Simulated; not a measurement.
Pulling on the In1–H2 bond in H3In (SMILES [InH3]) (multiplicity 1 held, fragments rigid). Energies count from the point at 1.731 Å.
Geometry at that point (charge 0, multiplicity 1):
| atom | x (Å) | y (Å) | z (Å) |
|---|---|---|---|
| In | 0.0000 | 0.0000 | 0.0000 |
| H | 0.6866 | -0.4744 | 1.5160 |
| H | -0.3914 | 1.6604 | -0.2909 |
| H | -0.2953 | -1.1861 | -1.2251 |

Restricted levels (R-, RO-) in cc, def2 and unpolarised 6-31G sets keep to the state of the molecule at rest. U- levels take the lowest unrestricted solution at each point, which mixes spins at long bonds. Active spaces are followed from a long bond inwards. Full CI gives the lowest state of the spin. Curves can end on different states.

Frozen-core correlation. Filled d and f shells under p-block atoms count as core.

Run with an electronic-structure code (Gaussian basis) for Hartree–Fock, density functionals and correlated methods. Values without a source in brackets are computed. In def2 rows elements past Kr take small-core potentials, without spin–orbit coupling.

```csv
level,energy at R = 5.538 Å (kJ/mol)
U-MP2/def2-SVP,___
U-SCS-MP2/def2-SVP,291.9
R-CCSD/def2-SVP,321.4
U-CCSD(T)/def2-SVP,294.5
R-CCSDT(Q)/def2-SVP,294.5
"CASSCF(2,2)/def2-SVP",___
"FIC-MRCISD on CASSCF(2,2)/def2-SVP",296.2
"FIC-MRCISD+Q on CASSCF(2,2)/def2-SVP",296.8
FCI/def2-SVP,295.8
```

At this long bond R-CCSD, built on a closed-shell reference, ends too high (321.4 kJ/mol against 295.8 for full CI), which is a failure of the method and not the bond's true energy.

Problem. Some entries are withheld; supply them.

Solution. 
- U-MP2/def2-SVP, energy at R = 5.538 Å (kJ/mol): 282.3
- CASSCF(2,2)/def2-SVP, energy at R = 5.538 Å (kJ/mol): 274.8

Doubts at one or more of the structures used: a spin-contaminated determinant (U-MP2/def2-SVP, U-SCS-MP2/def2-SVP, U-CCSD(T)/def2-SVP); other coupled-cluster roots lie near (R-CCSD/def2-SVP, R-CCSDT(Q)/def2-SVP); T1 above 0.05 (R-CCSD/def2-SVP, R-CCSDT(Q)/def2-SVP); a restricted determinant that unrestricted orbitals would lower (R-CCSD/def2-SVP, R-CCSDT(Q)/def2-SVP).

The program is an electronic-structure code.
